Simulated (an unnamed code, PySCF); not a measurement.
Dimer: HF (SMILES F) (first 2 atoms) with H4OSi (SMILES O[SiH3]); geometry from B3LYP-D3(BJ)/def2-TZVP, rigid monomers moved along the line of their centres of mass till H2···O3 is 1.94 Å.
(charge 0, multiplicity 1):
```xyz
8

F      1.011    -1.028     0.190
H      0.841    -0.834     1.096
O      0.413    -0.381     2.931
Si    -0.790     0.642     3.479
H      0.966    -0.838     3.571
H     -1.761    -0.106     4.308
H     -1.426     1.166     2.259
H     -0.204     1.734     4.287
```

Counterpoise-corrected where a basis set is named; no monomer relaxation.

Correlated levels freeze the cores. CBS: X⁻³ extrapolation of the correlation energy, Hartree–Fock from the larger set.

Codes used: unnamed code; PySCF for the dispersion terms. Values without a source in brackets are computed.

PBE/def2-TZVPPD gives -7.39 kcal/mol for the interaction energy.

Question: Where do these levels fall relative to PBE: PBE-D3(BJ)/def2-TZVPPD, r2SCAN/def2-TZVPPD, PBE0/def2-TZVPPD, wB97M-V/def2-TZVPPD, MP2/CBS(aug-cc-pV(D+d)Z, aug-cc-pV(T+d)Z), MP2/CBS(aug-cc-pV(D+d)Z, aug-cc-pV(T+d)Z) + ΔCCSD(T)/aug-cc-pV(D+d)Z.

Answer: PBE-D3(BJ)/def2-TZVPPD -0.52; r2SCAN/def2-TZVPPD -0.30; PBE0/def2-TZVPPD -0.17; wB97M-V/def2-TZVPPD -0.28; MP2/CBS(aug-cc-pV(D+d)Z, aug-cc-pV(T+d)Z) -0.12; MP2/CBS(aug-cc-pV(D+d)Z, aug-cc-pV(T+d)Z) + ΔCCSD(T)/aug-cc-pV(D+d)Z -0.12 kcal/mol. 0 of 6 lie above PBE; the widest gap is to PBE-D3(BJ)/def2-TZVPPD.
